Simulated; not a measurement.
A set of 12 reactions (redistribution), with CCSD(T)/CBS values in kJ/mol:

| reaction | ΔE |
| --- | --- |
| `[NH2][Ga]([SH])[Cl]` + `OB1OC1Cl` → `[NH2][Ga]([Cl])[Cl]` + `OB1OC1S` | -44.2 |
| `COB(C)N` + `F[Si](Cl)(Cl)Cl` → `CB(N)Cl` + `CO[Si](F)(Cl)Cl` | -2.3 |
| `[SiH3][SiH2][SeH]` + `C[O][Al]([F])[SH]` → `C[SiH2][SiH2][SeH]` + `[OH][Al]([F])[SH]` | -101.8 |
| `[SiH3][SiH2][SnH3]` + `BN` → `[SiH3][SiH3]` + `N[BH][SnH3]` | 39.4 |
| `[SiH3][SiH]1CO1` + `C[SiH](I)CF` → `I[SiH]1CO1` + `C[SiH]([SiH3])CF` | 11.0 |
| `CBC` + `O[SiH](O)N[Si](F)(F)F` → `CB[Si](F)(F)F` + `CN[SiH](O)O` | 196.0 |
| `BN[SiH2]F` + `O[SiH](O)[O][GeH3]` → `O[SiH](O)O[SiH2]F` + `B[NH][GeH3]` | -33.5 |
| `CB(C)[SiH2]N` + `CS[SiH2]O` → `CS[SiH2][SiH2]N` + `CB(C)O` | -71.9 |
| `[NH2][Hf]([NH2])([NH2])[F]` + `[F][In]([SH])[O][SiH3]` → `[NH2][Hf]([NH2])([F])[F]` + `[NH2][In]([SH])[O][SiH3]` | -73.9 |
| `[F][Ti]([F])([F])[SH]` + `[F][In]([F])[O]CC(F)(F)F` → `FC(F)(F)C[O][Ti]([F])([F])[F]` + `[F][In]([F])[SH]` | -106.2 |
| `COB(C)N` + `[SiH3][SiH]1C=N1` → `CB(N)[SiH3]` + `CO[SiH]1C=N1` | 43.3 |
| `OC(F)[SiH2]S` + `C[O][SnH]([CH3])[NH2]` → `N[SiH2]C(O)F` + `C[O][SnH]([CH3])[SH]` | -60.3 |

Program: an electronic-structure code. Geometries: PBE0-D4/def2-TZVP. ΔE: electronic, gas phase. CCSD(T)/CBS is the MP2 limit (def2-TZVPP, def2-QZVPP) plus CCSD(T) − MP2 in def2-TZVPP, frozen cores. This one scheme is used for every species. Functionals use def2-TZVPP. B3LYP here is the variant with VWN-RPA as its local correlation; programs differ in this. Elements past krypton have def2 core potentials. For Ga, Ge, Hf, I, In, Se, Sn, Ti outer-core shells are correlated without core-valence functions, which leaves a few kJ/mol of doubt a bond. Scalar relativity is left out up to krypton. One conformer a species, not always the lowest. Close contacts that the SMILES don't draw, and that count in the energies: F···In 2.52 Å in `[F][In]([F])[O]CC(F)(F)F`.

Q: Give the mean, mean absolute and largest difference (level minus CCSD(T)/CBS, kJ/mol) for: r2SCAN-D4, B3LYP-D4, ωB97M-V, B2PLYP, r2SCAN, B3LYP, HF/def2-TZVPP, MP2/def2-TZVPP, CCSD/def2-TZVPP, MP2/def2-QZVPP, SCS-MP2/def2-QZVPP, HF/CBS(def2), MP2/CBS(def2), CCSD/CBS(def2). (Estimate.)

A: Computed: 
```tsv
level	mean	mean absolute	largest
r2SCAN-D4	0.7	2.2	6.1
B3LYP-D4	-0.8	3.4	-11.2
ωB97M-V	-0.3	2.1	-6.4
B2PLYP	-0.4	2.3	8.2
r2SCAN	0.7	2.1	6.0
B3LYP	-0.7	4.1	14.2
HF/def2-TZVPP	-1.3	8.8	-27.3
MP2/def2-TZVPP	-0.8	2.6	8.1
CCSD/def2-TZVPP	-1.3	2.8	-12.5
MP2/def2-QZVPP	-0.3	2.4	8.4
SCS-MP2/def2-QZVPP	-0.3	2.1	5.0
HF/CBS(def2)	-1.0	9.2	-24.6
MP2/CBS(def2)	-0.2	2.5	-8.4
CCSD/CBS(def2)	-0.6	1.6	-6.8
```

The largest T1 diagnostic in the set is 0.025, for `[F][Ti]([F])([F])[SH]` (customary mark 0.02).

CCSD(T)/CBS is a level of theory with its own doubt, and the functionals carry their triple-zeta basis error, so these figures describe this set and don't rank the functionals.

Wall-clock times of runs on species here (5 to 15 atoms): PBE0-D4/def2-TZVPP single point (47 runs), 0.65 to 17 s each on 2 to 4 threads, plus one NVIDIA H100 GPU for 6 of the runs; B3LYP-D4/def2-TZVPP single point (47 runs), 0.8 to 21 s each on 2 to 4 threads, plus one NVIDIA H100 GPU for 6 of the runs; wB97M-V/def2-TZVPP single point (47 runs), 2.2 to 43 s each on 2 to 4 threads, plus one NVIDIA H100 GPU for 6 of the runs; CCSD(T)/def2-QZVPP single point (3 runs), 15 to 18 s each on 2 threads, plus one NVIDIA H100 GPU for 2 of the runs; PBE0-D4/def2-TZVP relaxation (47 runs), 3.3 s to 1.7 min each on 2 to 4 threads, plus one NVIDIA H100 GPU for 11 of the runs; PBE0-D4/def2-TZVP vibrational analysis (33 runs), 9 s to 5.2 min each on 2 to 4 threads, plus one NVIDIA H100 GPU for 3 of the runs. They ran on various AMD EPYC, Arm Neoverse and Intel Xeon processors (where recorded). Some hosts and some GPUs were shared, and the program was a development build.
